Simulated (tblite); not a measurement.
Task: Give a GFN2-xTB geometry of `C[SiH2][Si@H]([SiH2]F)[SiH2]C=O`.

Result: 
Z-matrix in Å and degrees, rows numbered from 1:
```
C 
Si  1  1.8979
Si  2  2.3421  1  109.87
Si  3  2.3357  2  114.77  1   -49.73
F   4  1.6350  3  101.91  2    56.77
Si  3  2.3203  2  113.55  1  -173.64
C   6  1.9217  3  101.46  2   122.02
O   7  1.2105  6  122.84  3     3.54
H   1  1.0864  2  111.05  3   -65.49
H   1  1.0866  2  112.05  3   174.09
H   1  1.0863  2  110.93  3    53.70
H   2  1.4728  1  108.13  3  -121.71
H   2  1.4723  1  108.27  3   124.49
H   3  1.4878  2  106.64  1    71.77
H   4  1.4557  3  115.73  2   -50.58
H   4  1.4547  3  119.88  2   166.25
H   6  1.4679  3  123.65  2  -125.27
H   6  1.4685  3  119.81  2    10.57
H   7  1.1081  6  119.41  3  -176.16
```

Si6 (SiH2 silicon) is distorted tetrahedral (angles from 101.5° to 123.6°). Si2 (SiH2 silicon) is distorted tetrahedral (angles from 105.5° to 113.5°). The Si–Si distances run from 2.320 Å (Si3–Si6, drawn single) to 2.342 Å (Si2–Si3, drawn single), a spread of 0.022 Å. Si3 (SiH silicon) is distorted tetrahedral (angles from 104.5° to 114.8°).

The geometry is computed with GFN2-xTB (gas phase).

Point group: C1 (no symmetry element, even within 0.4 Å). Its lowest GFN2-xTB frequency is 7 cm⁻¹, too small to tell a flat minimum from a shallow saddle. One conformer, not necessarily the lowest (C1–Si2–Si3–Si4 -50°, Si2–Si3–Si4–F5 57°, Si2–Si3–Si6–C7 122°, Si3–Si6–C7–O8 4°).

On one thread, Arm Neoverse V2 (aarch64), no GPU (shared host), this took 2.1 s. These figures are those of the optimisation.
